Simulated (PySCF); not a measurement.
²⁹Si chemical shifts

Calculated, not measured (PySCF 2.14.0 with density-fitted response routines): NMR shieldings at PBE0/pcSseg-1/GIAO, structure optimised with GFN2-xTB. Averaged over atoms made equivalent by symmetry, fast rotation or ring inversion, one conformer, no relativistic terms, gas phase.

Shieldings were converted by a linear fit to measured shifts: ²⁹Si (scatter 8.9 ppm rms, 25.8 ppm with the 6 outliers that the fit left out vs TMS, solution or neat liquid). Occasional misses reach two or three times the rms, and more in compound classes unlike the fitted ones.

Question: Give the ²⁹Si shifts of `C[Si@](N)([SiH3])NC=O`, `C=C[C@](C=O)(C[SiH3])C(Cl)Cl`, `[SiH3]S[C@H]1CO[SiH2]S1`, `C=C/C=N\[SiH2]N`, `CO[C@H](CCl)[SiH2]CCl`, `N[SiH](N)C1=CC1`.

Answer: 
```json
{"compound": "[CH3:1][Si@:2]([NH2:3])([SiH3:4])[NH:5][CH:6]=[O:7]", "environment": "Si2: silicon bonded to C, 2 N, Si", "δ (ppm)": "-13.5"}
{"compound": "[CH3:1][Si@:2]([NH2:3])([SiH3:4])[NH:5][CH:6]=[O:7]", "environment": "Si4: silicon bonded to Si, 3 H", "δ (ppm)": "-112.0"}
{"compound": "C=C[C@](C=O)(C[SiH3])C(Cl)Cl", "environment": "silicon bonded to C, 3 H", "δ (ppm)": "-73.6"}
{"compound": "[SiH3:1][S:2][C@H:3]1[CH2:4][O:5][SiH2:6][S:7]1", "environment": "Si6: silicon bonded to O, S, 2 H, in a 5-membered ring", "δ (ppm)": "-1.5"}
{"compound": "[SiH3:1][S:2][C@H:3]1[CH2:4][O:5][SiH2:6][S:7]1", "environment": "Si1: silicon bonded to S, 3 H", "δ (ppm)": "-50.2"}
{"compound": "C=C/C=N\\[SiH2]N", "environment": "silicon bonded to 2 N, 2 H", "δ (ppm)": "-51.0"}
{"compound": "CO[C@H](CCl)[SiH2]CCl", "environment": "silicon bonded to 2 C, 2 H", "δ (ppm)": "-28.5"}
{"compound": "N[SiH](N)C1=CC1", "environment": "silicon bonded to C, 2 N, H", "δ (ppm)": "-38.4"}
```

Question: Order these by ²⁹Si shift, lowest first.
A. N#C[SiH2]CCN
B. [H]/N=C/[C@@H]1C[SiH2]N1
C. C[C@@H](O[SiH3])OC(F)F

Answer: A (-79.1 ppm, silicon bonded to 2 C, 2 H), C (-44.7 ppm, silicon bonded to O, 3 H), B (-21.9 ppm, silicon bonded to C, N, 2 H, in a 4-membered ring).

Run times: 9 timed runs behind this (PBE0/pcSseg-1 NMR shielding; inputs of 14 to 20 atoms) took 29 s to 2.3 min of wall time each (median 42 s), on one thread of Arm Neoverse N1 or Arm Neoverse V1. The hosts were shared with other jobs, which can slow a run.
